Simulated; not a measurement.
Species: the selenium ion Se2+. Configuration: [Ar] 3d10 4s2 4p2. Calculated with a radial shooting solver on a logarithmic mesh with Libxc functionals: scalar-relativistic Kohn-Sham, PBEsol, spin-polarised, spherical densities, finite nucleus; open shells are filled with parallel spins first; Fermi nuclear charge, rms radius 4.14 fm.

Unscreened Slater integrals over Kohn-Sham orbitals (cm^-1). They are taken over the spin-up orbitals.

| integral | value |
|---|---|
| F0(4p,4p) | 100260 |
| F2(4p,4p) | 53153 |
| F0(4p,4s) | 107460 |
| G1(4p,4s) | 71928 |
| F0(4p,3d) | 129600 |
| F2(4p,3d) | 27366 |
| G1(4p,3d) | 9630.2 |
| G3(4p,3d) | 8714.5 |
| F0(4p,3p) | 130320 |
| F2(4p,3p) | 25441 |
| G0(4p,3p) | 6345.5 |
| G2(4p,3p) | 7329.6 |
| F0(4s,4s) | 116830 |
| F0(4s,3d) | 148310 |
| G2(4s,3d) | 13537 |
| F0(4s,3p) | 149350 |
| G1(4s,3p) | 10038 |
| F0(3d,3d) | 320580 |
| F2(3d,3d) | 152000 |
| F4(3d,3d) | 95316 |
| F0(3d,3p) | 326660 |
| F2(3d,3p) | 156150 |
| G1(3d,3p) | 189720 |
| G3(3d,3p) | 117050 |
| F0(3p,3p) | 336000 |
| F2(3p,3p) | 168220 |

Derived for the open shells (J is the average intra-shell exchange parameter used in DFT+U). 4p: J = F2/5 = 10630 cm^-1; in LS coupling 1D lies 6 F2/25 = 12760 cm^-1 above 3P.

Cost: the run behind this took 0.21 s of wall time on one thread (processor not recorded).
